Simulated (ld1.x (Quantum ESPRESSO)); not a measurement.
**Building the TM semilocal potential for Bi (LDA (PZ), scalar-relativistic).**

Input for ld1.x (Quantum ESPRESSO) 7.5:

```
&input
   title='Bi', zed=83., rel=1, dft='PZ', iswitch=3,
   config='[Xe] 4f14 5d10 6s2 6p3',
   nld=3, rlderiv=1.80, eminld=-4.0, emaxld=5.0, deld=0.02
 /
 &inputp
   pseudotype=1, tm=.true., lloc=2,
   nlcc=.true.,
   file_pseudopw='Bi.pp', file_wfcaegen='ae.wfc', file_wfcncgen='nc.wfc'
 /
3
6S  1  0   2.00   0.00  1.60  1.60  0.0
6P  2  1   3.00   0.00  1.10  1.10  0.0
5D  3  2  10.00   0.00  1.65  1.65  0.0
 &test
   configts(1)='5d10 6s2 6p3'
 /
```

Command:

```bash
ld1.x < Bi.in > Bi.out
```

The program printed (shortened: banner, matrices, multipoles, cross overlaps and the repeated all-electron block are left out):

```
[... start of the log left out ...]
       (This warning will only be printed once per wavefunction)

     Message from routine run_pseudo:
     Warning: convergence not achieved
     Computing logarithmic derivative in   1.79936
     Computing the partial wave expansion
     R is outside the sphere for l=    0 j= 0.00
     R is outside the sphere for l=    1 j= 0.00
       no projector for channel:   2

     ---------------------- Testing the pseudopotential ----------------------

     Bi
     scalar relativistic calculation

     atomic number is 83.00   valence charge is 15.00
     dft =PZ   lsd =0 sic =0 latt =0  beta=0.20 tr2=1.0E-14
     mesh =1283 r(mesh) = 100.09897 xmin = -7.00 dx = 0.01250

     n l     nl             e AE (Ry)        e PS (Ry)    De AE-PS (Ry)
     3 2     5D   1(10.00)       -1.99788       -0.00000       -1.99788  !
     1 0     6S   1( 2.00)       -1.08485       -0.00000       -1.08485  !
     2 1     6P   1( 3.00)       -0.35092       -0.35092        0.00000

     eps = 1.1E+02  iter =201

     Etot =  -43038.636449 Ry,  -21519.318224 Ha, -585570.479956 eV
     Etotps =   -32.734585 Ry,     -16.367292 Ha,    -445.376716 eV

     Ekin =      -1.052751 Ry,      -0.526376 Ha,     -14.323408 eV
     Encl =       0.000000 Ry,       0.000000 Ha,       0.000000 eV
     Ehrt =       0.000000 Ry,       0.000000 Ha,       0.000000 eV
     Ecxc =     -31.681834 Ry,     -15.840917 Ha,    -431.053308 eV
     (Ecc =     -31.681834 Ry,     -15.840917 Ha,    -431.053308 eV)

     ---------------------- End of pseudopotential test ----------------------
```

The run took about 1.9 s on one core of a shared server CPU.
